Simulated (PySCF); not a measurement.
Positional isomers: thiophene fluoro+boryl. Isolated molecules, 0 K electronic values unless said otherwise. One relaxed conformer stands for each flexible species; it need not be the lowest. Strings in code marks are SMILES.

The numbers are results of PBE-D3(BJ)/def2-TZVP // B3LYP-D3(BJ)/def2-SVP (PySCF 2.14.0), not measurements. All candidates: neutral, multiplicity 1. Excitations are Tamm–Dancoff values on a coarser integration grid. The basis has no diffuse functions, so Rydberg states are missing or too high.

| Quantity | Value |
|---|---|
| T1 excitation (TDA) | 2.91 eV |
| S1 excitation (TDA) | 3.83 eV |
| HOMO | -6.10 eV |

Which member has these values?
(A) `Bc1ccc(F)s1`
(B) `Bc1sccc1F`
(C) `Bc1cscc1F`
(D) `Bc1ccsc1F`

D, `Bc1ccsc1F`. The others give `Bc1cscc1F`: 2.94 eV, 3.64 eV, -6.17 eV; `Bc1ccc(F)s1`: 2.92 eV, 4.54 eV, -6.34 eV; `Bc1sccc1F`: 2.94 eV, 4.17 eV, -6.36 eV
